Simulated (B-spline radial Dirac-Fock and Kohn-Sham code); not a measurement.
## At⁴⁺: non-radiative channels of the M3 vacancy

System: astatine as At⁴⁺ in the configuration 1s2 2s2 2p6 3s2 3p6 3d10 4s2 4p6 4d10 4f14 5s2 5p6 5d10 6s2 6p1.

Level of theory: independent-particle rates on relativistic LDA orbitals of the hole state (multipoles up to L = 3, Coulomb Auger matrix elements, transition energies from Dirac-Fock); a B-spline atomic structure program. Kinetic energies are configuration averages from the vacuum level; the two-hole energies are estimated from single-hole states.

```
transition  kinetic energy (eV)  width (meV)  share (%)
   M3-M5N4                 5.97          708        6.4
   M3-M5N5                35.37          936        8.5
   M3-M4N6                213.8          213        1.9
   M3-M4N7                218.8          308        2.8
   M3-M5N6                333.1         2520       22.8
   M3-M5N7                341.1         3060       27.7
   M3-M5O1                356.6          249        2.3
   M3-M5O2                409.6          248        2.2
   M3-M5O3                441.0          290        2.6
   M3-N3N5               2068.4          233        2.1
```

Coster-Kronig rates are the weakest part of this model and often come out 1.5 to 2.5 times too large. Channels within a few eV of threshold rest on estimated energies and may be closed in reality. The listed channels hold 79 % of the non-radiative rate. Summed by principal shells, of 11.0 eV in all: MMN 70.2 %, MNN 14.9 %, MMO 11.1 %, MNO 2.9 %, MMP 0.7 %.

Values without a named source are computed, but for edge energies of neutral atoms, which are taken from tables.
